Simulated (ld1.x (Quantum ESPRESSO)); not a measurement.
**lutetium: PAW pseudisation with LDA (PZ), scalar-relativistic reference atom.**

The input file (ld1.x (Quantum ESPRESSO) 7.5):

```
&input
   title='Lu', zed=71., rel=1, dft='PZ', iswitch=3,
   config='[Xe] 4f14 5d1 6s2 6p0',
   nld=4, rlderiv=3.80, eminld=-4.0, emaxld=5.0, deld=0.02
 /
 &inputp
   pseudotype=3, lpaw=.true., tm=.true., lloc=-1, rcloc=3.10,
   nlcc=.true., rcore=0.75,
   which_augfun='BESSEL', rmatch_augfun=0.95,
   file_pseudopw='Lu.UPF', file_wfcaegen='ae.wfc', file_wfcncgen='nc.wfc', file_beta='beta', file_chi='chi', file_wfcusgen='us.wfc'
 /
8
6S  1  0   2.00   0.00  2.50  3.05  0.0
6S  1  0   0.00   0.55  2.50  3.05  0.0
5P  2  1   6.00   0.00  2.10  2.30  0.0
6P  3  1   0.00   0.00  2.10  2.30  0.0
5D  3  2   1.00   0.00  2.65  3.50  0.0
5D  3  2   0.00   0.20  2.65  3.50  0.0
4F  4  3  14.00   0.00  0.95  1.00  0.0
4F  4  3   0.00  -0.25  0.95  1.00  0.0
 &test
   configts(1)='4f14 5p6 5d1 6s2 6p0'
 /
```

Command:

```bash
ld1.x < Lu.in > Lu.out
```

Resulting log (shortened: banner, matrices, multipoles, cross overlaps and the repeated all-electron block are left out):

```
Program LD1 v.7.5
     --------------------------- All-electron run ----------------------------

     Lu
     scalar relativistic calculation

     atomic number is 71.00
     dft =PZ   lsd =0 sic =0 latt =0  beta=0.20 tr2=1.0E-14
     Exchange-correlation= PZ
                           (   1   1   0   0   0   0   0)
     mesh =1271 r(mesh) = 100.71756 a.u. xmin = -7.00 dx = 0.01250
     1 Ry =  13.60569312 eV, c = 137.03599908

     n l     nl                  e(Ry)          e(Ha)          e(eV)
     1 0     1S 1( 2.00)     -4644.4885     -2322.2443    -63191.4853
     2 0     2S 1( 2.00)      -790.6852      -395.3426    -10757.8205
     2 1     2P 1( 6.00)      -695.8508      -347.9254     -9467.5328
     3 0     3S 1( 2.00)      -179.1452       -89.5726     -2437.3948
     3 1     3P 1( 6.00)      -150.6916       -75.3458     -2050.2635
     4 0     4S 1( 2.00)       -35.6144       -17.8072      -484.5583
     4 1     4P 1( 6.00)       -26.2734       -13.1367      -357.4673
     3 2     3D 1(10.00)      -116.4757       -58.2379     -1584.7330
     5 0     5S 1( 2.00)        -4.4972        -2.2486       -61.1876
     5 1     5P 1( 6.00)        -2.3358        -1.1679       -31.7797
     4 2     4D 1(10.00)       -14.0903        -7.0452      -191.7084
     4 3     4F 1(14.00)        -0.7208        -0.3604        -9.8068
     5 2     5D 1( 1.00)        -0.1411        -0.0705        -1.9191
     6 0     6S 1( 2.00)        -0.3534        -0.1767        -4.8077
     6 1     6P 1( 0.00)        -0.1029        -0.0514        -1.3995

     final scf error:  5.0E-15 reached in  33 iterations

     Etot =  -29109.052365 Ry,  -14554.526183 Ha, -396048.833585 eV

     Ekin =   31803.628170 Ry,   15901.814085 Ha,  432710.405079 eV
     Encl =  -71753.383831 Ry,  -35876.691915 Ha, -976254.520934 eV
     Eh   =   11423.360600 Ry,    5711.680300 Ha,  155422.738763 eV
     Exc  =    -582.657305 Ry,    -291.328653 Ha,   -7927.456492 eV

     normalization and overlap integrals

     s(1S/1S) =  1.000000  <r> =   0.0193  <r2> =    0.0005  r(max) =   0.0121
     s(2S/2S) =  1.000000  <r> =   0.0819  <r2> =    0.0079  r(max) =   0.0698
     s(2P/2P) =  1.000000  <r> =   0.0729  <r2> =    0.0065  r(max) =   0.0564
     s(3S/3S) =  1.000000  <r> =   0.2128  <r2> =    0.0518  r(max) =   0.1969
     s(3P/3P) =  1.000000  <r> =   0.2125  <r2> =    0.0523  r(max) =   0.1944
     s(4S/4S) =  1.000000  <r> =   0.4782  <r2> =    0.2583  r(max) =   0.4437
     s(4P/4P) =  1.000000  <r> =   0.5081  <r2> =    0.2939  r(max) =   0.4664
     s(3D/3D) =  1.000000  <r> =   0.1925  <r2> =    0.0435  r(max) =   0.1572
     s(5S/5S) =  1.000000  <r> =   1.1707  <r2> =    1.5449  r(max) =   1.0380
     s(5P/5P) =  1.000000  <r> =   1.3959  <r2> =    2.2236  r(max) =   1.1910
     s(4D/4D) =  1.000000  <r> =   0.5478  <r2> =    0.3485  r(max) =   0.4782
     s(4F/4F) =  1.000000  <r> =   0.7246  <r2> =    0.7014  r(max) =   0.4664
     s(5D/5D) =  1.000000  <r> =   2.8781  <r2> =   10.5858  r(max) =   1.8447
     s(6S/6S) =  1.000000  <r> =   3.6091  <r2> =   14.8717  r(max) =   3.0036
     s(6P/6P) =  1.000000  <r> =   5.2943  <r2> =   32.5320  r(max) =   4.3160

     ------------------------ End of All-electron run ------------------------

     --------------------- Generating PAW atomic setup --------------------

      Generating local potential from pseudized AE potential:
      Matching radius rcloc =   3.1000

      Local pseudo, rcloc= 3.118 Estimated cut-off energy=     2.50 Ry

      Computing core charge for nlcc:

       r > 0.75 : true rho core
       r < 0.75 : rho core = a sin(br)/r    a=  42.89  b=   3.50

      Integrated core pseudo-charge :  13.74
      Wfc-us  6S rcutus= 3.041  Estimated cut-off energy=     4.81 Ry
      Wfc-us  6S rcutus= 3.041  Estimated cut-off energy=     6.44 Ry
      Wfc-us  5P rcutus= 2.310  Estimated cut-off energy=    16.07 Ry
      Wfc-us  6P rcutus= 2.310  Estimated cut-off energy=    29.96 Ry
      Wfc-us  5D rcutus= 3.534  Estimated cut-off energy=     9.25 Ry
      Wfc-us  5D rcutus= 3.534  Estimated cut-off energy=    14.00 Ry
      Wfc-us  4F rcutus= 1.012  Estimated cut-off energy=   154.54 Ry
      Wfc-us  4F rcutus= 1.012  Estimated cut-off energy=   158.69 Ry

     Required augmentation: BESSEL   radius:    0.950000
     Suggested rho cutoff for augmentation: 170.92 Ry

     Estimated PAW energy = -984.054630 Ryd

     ------------------- End of pseudopotential generation -------------------

     Computing logarithmic derivative in   3.78517
     Computing logarithmic derivative in   3.78517
     Computing the partial wave expansion
     R is outside the sphere for l=    0 j= 0.00
     R is outside the sphere for l=    0 j= 0.00
     R is outside the sphere for l=    1 j= 0.00
     R is outside the sphere for l=    1 j= 0.00
     R is outside the sphere for l=    2 j= 0.00
     R is outside the sphere for l=    2 j= 0.00
     R is outside the sphere for l=    3 j= 0.00
     R is outside the sphere for l=    3 j= 0.00

     ---------------------- Testing the pseudopotential ----------------------

     Lu
     scalar relativistic calculation

     atomic number is 71.00   valence charge is 23.00
     dft = SLA  PZ   NOGX NOGC   lsd =0 sic =0 latt =0  beta=0.20 tr2=1.0E-14
     mesh =1271 r(mesh) = 100.71756 xmin = -7.00 dx = 0.01250

     n l     nl             e AE (Ry)        e PS (Ry)    De AE-PS (Ry)
     4 3     4F   1(14.00)       -0.72079       -0.72080        0.00001
     2 1     5P   1( 6.00)       -2.33576       -2.33577        0.00001
     3 2     5D   1( 1.00)       -0.14105       -0.14105        0.00000
     1 0     6S   1( 2.00)       -0.35336       -0.35336        0.00000
     3 1     6P   1( 0.00)       -0.10286       -0.10286        0.00000

     eps = 4.6E-15  iter =  6

     Etot =  -29109.052365 Ry,  -14554.526183 Ha, -396048.833585 eV
     Etotps =  -984.054632 Ry,    -492.027316 Ha,  -13388.745344 eV

     Ekin =     931.486915 Ry,     465.743457 Ha,   12673.525107 eV
     Encl =   -1788.095555 Ry,    -894.047778 Ha,  -24328.279398 eV
     Ehrt =     455.211290 Ry,     227.605645 Ha,    6193.465123 eV
     Ecxc =    -582.657282 Ry,    -291.328641 Ha,   -7927.456176 eV
     (Ecc =     -33.376909 Ry,     -16.688454 Ha,    -454.115979 eV)

     ---------------------- End of pseudopotential test ----------------------
```

Generation and configuration tests took about 3.1 s on one core of a shared server CPU.

Transferability test of the new file with ld1.x, input:

```
&input
   title='Lu', zed=71., rel=1, dft='PZ', iswitch=2,
   config='[Xe] 4f14 5d1 6s2 6p0'
 /
 &test
   file_pseudo='Lu.UPF', nconf=10,
   configts(1)='4f14 5p6 5d1 6s2 6p0',
   configts(2)='4f14 5p6 5d1 6s1 6p0',
   configts(3)='4f14 5p6 5d1 6s0 6p0',
   configts(4)='4f14 5p6 5d0 6s0 6p0',
   configts(5)='4f14 5p6 5d1 6s1 6p1',
   configts(6)='4f14 5p6 5d1 6s0 6p2',
   configts(7)='4f14 5p6 5d2 6s1 6p0',
   configts(8)='4f13 5p6 5d2 6s2 6p0',
   configts(9)='4f14 5p6 5d1 6s2 6p0', lsdts(9)=1,
   configts(10)='4f14 5p6 5d1 6s1 6p0', lsdts(10)=1
 /
```

```bash
ld1.x < Lu.test.in > Lu.test.out
```

Pseudopotential blocks of its output, shortened (energy terms left out; the distinct warnings before each block abridged to one line each):

```
     ---------------------- Testing the pseudopotential ----------------------

     n l     nl             e AE (Ry)        e PS (Ry)    De AE-PS (Ry)
     4 3     4F   1(14.00)       -0.72079       -0.72080        0.00001
     2 1     5P   1( 6.00)       -2.33576       -2.33577        0.00001
     3 2     5D   1( 1.00)       -0.14105       -0.14105        0.00000
     1 0     6S   1( 2.00)       -0.35336       -0.35336        0.00000
     3 1     6P   1( 0.00)       -0.10286       -0.10286        0.00000

     eps = 5.3E-15  iter =  6

     Etot =  -29109.052365 Ry,  -14554.526183 Ha, -396048.833585 eV
     Etotps =  -984.054632 Ry,    -492.027316 Ha,  -13388.745345 eV

     ---------------------- End of pseudopotential test ----------------------

          ---------------------- Testing the pseudopotential ----------------------

     n l     nl             e AE (Ry)        e PS (Ry)    De AE-PS (Ry)
     4 3     4F   1(14.00)       -1.22190       -1.22312        0.00122
     2 1     5P   1( 6.00)       -2.83679       -2.83891        0.00212
     3 2     5D   1( 1.00)       -0.59913       -0.60137        0.00224
     1 0     6S   1( 1.00)       -0.77129       -0.77050       -0.00079
     3 1     6P   1( 0.00)       -0.45342       -0.45270       -0.00072

     eps = 9.6E-17  iter = 19

     Etot =  -29108.495180 Ry,  -14554.247590 Ha, -396041.252695 eV
     Etotps =  -983.497681 Ry,    -491.748841 Ha,  -13381.167636 eV
     dEtot_ae =       0.557185 Ry
     dEtot_ps =       0.556951 Ry,   Delta E=       0.000234 Ry

     ---------------------- End of pseudopotential test ----------------------

          Warning: n=4, l=3 expected 0 nodes, found 1
     ---------------------- Testing the pseudopotential ----------------------

     n l     nl             e AE (Ry)        e PS (Ry)    De AE-PS (Ry)
     4 3     4F   1(14.00)       -1.81128       -1.81097       -0.00031
     2 1     5P   1( 6.00)       -3.42411       -3.42759        0.00348
     3 2     5D   1( 1.00)       -1.12740       -1.13137        0.00396
     1 0     6S   1( 0.00)       -1.22572       -1.22480       -0.00092
     3 1     6P   1( 0.00)       -0.83834       -0.83690       -0.00144

     eps = 5.0E-15  iter = 15

     Etot =  -29107.497667 Ry,  -14553.748834 Ha, -396027.680838 eV
     Etotps =  -982.500777 Ry,    -491.250389 Ha,  -13367.604071 eV
     dEtot_ae =       1.554698 Ry
     dEtot_ps =       1.553855 Ry,   Delta E=       0.000843 Ry

     ---------------------- End of pseudopotential test ----------------------

          Warning: n=2, l=1 expected 0 nodes, found 1
     ---------------------- Testing the pseudopotential ----------------------

     n l     nl             e AE (Ry)        e PS (Ry)    De AE-PS (Ry)
     4 3     4F   1(14.00)       -2.68764       -2.68319       -0.00445
     2 1     5P   1( 6.00)       -4.28182       -4.28322        0.00140
     3 2     5D   1( 0.00)       -1.86135       -1.86035       -0.00100
     1 0     6S   1( 0.00)       -1.80175       -1.80509        0.00335
     3 1     6P   1( 0.00)       -1.32047       -1.32375        0.00327

     eps = 6.4E-15  iter = 13

     Etot =  -29106.012082 Ry,  -14553.006041 Ha, -396007.468428 eV
     Etotps =  -981.012704 Ry,    -490.506352 Ha,  -13347.357804 eV
     dEtot_ae =       3.040283 Ry
     dEtot_ps =       3.041928 Ry,   Delta E=      -0.001645 Ry

     ---------------------- End of pseudopotential test ----------------------

          ---------------------- Testing the pseudopotential ----------------------

     n l     nl             e AE (Ry)        e PS (Ry)    De AE-PS (Ry)
     4 3     4F   1(14.00)       -0.82931       -0.82793       -0.00138
     2 1     5P   1( 6.00)       -2.44415       -2.44507        0.00093
     3 2     5D   1( 1.00)       -0.22443       -0.22542        0.00098
     1 0     6S   1( 1.00)       -0.41859       -0.41832       -0.00027
     3 1     6P   1( 1.00)       -0.15121       -0.15111       -0.00010

     eps = 2.4E-15  iter = 17

     Etot =  -29108.793829 Ry,  -14554.396914 Ha, -396045.316011 eV
     Etotps =  -983.796115 Ry,    -491.898058 Ha,  -13385.228042 eV
     dEtot_ae =       0.258537 Ry
     dEtot_ps =       0.258517 Ry,   Delta E=       0.000020 Ry

     ---------------------- End of pseudopotential test ----------------------

          ---------------------- Testing the pseudopotential ----------------------

     n l     nl             e AE (Ry)        e PS (Ry)    De AE-PS (Ry)
     4 3     4F   1(14.00)       -0.93004       -0.92586       -0.00419
     2 1     5P   1( 6.00)       -2.54443       -2.54569        0.00126
     3 2     5D   1( 1.00)       -0.30035       -0.30188        0.00153
     1 0     6S   1( 0.00)       -0.47451       -0.47409       -0.00042
     3 1     6P   1( 2.00)       -0.18992       -0.18983       -0.00009

     eps = 3.9E-15  iter = 20

     Etot =  -29108.517797 Ry,  -14554.258899 Ha, -396041.560417 eV
     Etotps =  -983.520266 Ry,    -491.760133 Ha,  -13381.474924 eV
     dEtot_ae =       0.534568 Ry
     dEtot_ps =       0.534366 Ry,   Delta E=       0.000202 Ry

     ---------------------- End of pseudopotential test ----------------------
```

The test run then stopped with an error in new_paw_hamiltonian: “negative rho”.
